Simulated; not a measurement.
All-electron atom: Xe in [Kr] 4d10 5s1 5p6 4f1 (not the ground configuration). Calculated with a radial shooting solver on a logarithmic mesh with Libxc functionals: scalar-relativistic Kohn-Sham, LDA (Slater exchange, VWN5 correlation), spin-unpolarised, spherical densities, point nucleus.

Unscreened Slater integrals over Kohn-Sham orbitals (cm^-1). Empty in this configuration: 6s.

integral    value
F0(4f,4f)   11409
F2(4f,4f)  6640.8
F4(4f,4f)  4526.1
F6(4f,4f)  3384.1
F0(4f,5p)   13964
F2(4f,5p)  460.71
G2(4f,5p)  29.851
G4(4f,5p)  19.015
F0(4f,5s)   13966
G3(4f,5s)  14.137
F0(4f,4d)   13971
F2(4f,4d)  85.392
F4(4f,4d)  6.6990
G1(4f,4d)  8.8983
G3(4f,4d)  5.1584
G5(4f,4d)  3.5382
F0(4f,6s)   13914
G3(4f,6s)  399.41
F0(5p,5p)   91505
F2(5p,5p)   48994
F0(5p,5s)   99029
G1(5p,5s)   65216
F0(5p,4d)  115130
F2(5p,4d)   31619
G1(5p,4d)  9542.3
G3(5p,4d)  8961.3
F0(5p,6s)   49822
G1(5p,6s)  4479.1
F0(5s,5s)  109300
F0(5s,4d)  133920
G2(5s,4d)   15981
F0(5s,6s)   50831
G0(5s,6s)  2336.8
F0(4d,4d)  226140
F2(4d,4d)  114530
F4(4d,4d)   76118
F0(4d,6s)   53484
G2(4d,6s)  1569.2
F0(6s,6s)   39993

Derived for the open shells (J is the average intra-shell exchange parameter used in DFT+U). 4f: F4/F2 = 0.682, F6/F2 = 0.510, J = (286 F2 + 195 F4 + 250 F6)/6435 = 563.8 cm^-1.

Timing: the run behind this needed 0.17 s of wall time on one thread (processor not recorded).
